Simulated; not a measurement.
Results of a calculation; reference values are marked as such.
All-electron atom: Nb II in [Kr] 4d4. Level of theory: scalar-relativistic Kohn-Sham, exchange-only B88, spin-unpolarised, spherical densities, finite nucleus; Fermi nuclear charge, rms radius 4.324 fm (a radial shooting solver on a logarithmic mesh with Libxc functionals).

Unscreened Slater integrals over Kohn-Sham orbitals (cm^-1). Empty in this configuration: 5s.

| integral | value |
|---|---|
| F0(4d,4d) | 95809 |
| F2(4d,4d) | 46120 |
| F4(4d,4d) | 29470 |
| F0(4d,4p) | 115380 |
| F2(4d,4p) | 52447 |
| G1(4d,4p) | 63138 |
| G3(4d,4p) | 37978 |
| F0(4d,4s) | 119080 |
| G2(4d,4s) | 43135 |
| F0(4d,3d) | 133910 |
| F2(4d,3d) | 20172 |
| F4(4d,3d) | 8259.1 |
| G0(4d,3d) | 6266.4 |
| G2(4d,3d) | 6924.6 |
| G4(4d,3d) | 5177.3 |
| F0(4d,5s) | 67564 |
| G2(4d,5s) | 17576 |
| F0(4p,4p) | 151660 |
| F2(4p,4p) | 79431 |
| F0(4p,4s) | 160110 |
| G1(4p,4s) | 108000 |
| F0(4p,3d) | 197330 |
| F2(4p,3d) | 44454 |
| G1(4p,3d) | 14242 |
| G3(4p,3d) | 13678 |
| F0(4p,5s) | 72605 |
| G1(4p,5s) | 4869.1 |
| F0(4s,4s) | 170300 |
| F0(4s,3d) | 217400 |
| G2(4s,3d) | 17787 |
| F0(4s,5s) | 73394 |
| G0(4s,5s) | 3018.4 |
| F0(3d,3d) | 461960 |
| F2(3d,3d) | 226740 |
| F4(3d,3d) | 143870 |
| F0(3d,5s) | 77488 |
| G2(3d,5s) | 1548.5 |
| F0(5s,5s) | 57506 |

Derived for the open shells (J is the average intra-shell exchange parameter used in DFT+U). 4d: Racah B = F2/49 - 5 F4/441 = 607.1 cm^-1, C = 35 F4/441 = 2339 cm^-1, C/B = 3.85, F4/F2 = 0.639, J = (F2 + F4)/14 = 5399 cm^-1.

Run time: the calculation behind this needed 0.16 s of wall time on one thread (processor not recorded).
